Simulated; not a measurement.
The gradient vanishes at this geometry of Al(Me)2 (point group C2).

```xyz
9

Al     0.6595    -0.2775     0.7804
C      1.3328     0.0640    -1.0558
H      0.6840    -0.4306    -1.7982
H      2.3670    -0.2669    -1.2199
H      1.2909     1.1486    -1.2580
C     -1.2888    -0.0839     1.1087
H     -1.8228    -0.9029     0.5960
H     -1.6545     0.8628     0.6766
H     -1.5682    -0.1135     2.1703
```
Charge 0, spin multiplicity 2.

Task: Minimum or saddle, according to PBE/def2-TZVP, unrestricted?

Result: Minimum. Modes (cm⁻¹): 47, 61, 162, 510, 518, 540, 558, 645, 715, 1140, 1151, 1379, 1386, 1392, 1403, 2944, 2946, 3016, 3018, 3058, 3059. At this point <S²> = 0.75.
